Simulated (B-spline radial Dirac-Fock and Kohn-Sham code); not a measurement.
## X-ray form factors of curium in several charge states

Model: Dirac-Fock densities. Program: a radial B-spline solver.

Configurations: Cm²⁷⁺ [Xe] 4f14 5d1; Cm²⁸⁺ [Xe] 4f14; Cm²⁹⁺ [Kr] 4d10 4f14 5s2 5p5; Cm³¹⁺ [Kr] 4d10 4f14 5s2 5p3; Cm³⁴⁺ [Kr] 4d10 4f14 5s2. The first column is f₀ of Cm²⁷⁺, the others are differences from it.

```tsv
s (Å⁻¹)	Cm²⁷⁺	Δ Cm²⁸⁺	Δ Cm²⁹⁺	Δ Cm³¹⁺	Δ Cm³⁴⁺
0	69.000	-1.000	-2.000	-4.000	-7.000
0.05	68.848	-0.989	-1.980	-3.962	-6.937
0.1	68.397	-0.957	-1.921	-3.851	-6.752
0.15	67.658	-0.905	-1.825	-3.671	-6.451
0.2	66.650	-0.837	-1.698	-3.430	-6.049
0.25	65.397	-0.754	-1.544	-3.138	-5.560
0.3	63.929	-0.662	-1.371	-2.808	-5.004
0.35	62.278	-0.564	-1.186	-2.452	-4.402
0.4	60.480	-0.465	-0.996	-2.084	-3.776
0.45	58.570	-0.368	-0.808	-1.717	-3.147
0.5	56.582	-0.276	-0.628	-1.362	-2.534
0.6	52.501	-0.120	-0.313	-0.727	-1.422
0.7	48.455	-0.010	-0.077	-0.236	-0.538
0.8	44.602	+0.053	+0.072	+0.091	+0.073
0.9	41.033	+0.076	+0.141	+0.263	+0.419
1	37.788	+0.069	+0.150	+0.310	+0.542
1.1	34.863	+0.047	+0.120	+0.271	+0.504
1.2	32.238	+0.019	+0.072	+0.185	+0.370
1.4	27.757	-0.025	-0.022	-0.008	+0.029
1.6	24.122	-0.040	-0.069	-0.125	-0.205
```

Values without a named source are computed, but for edge energies of neutral atoms, which are taken from tables.
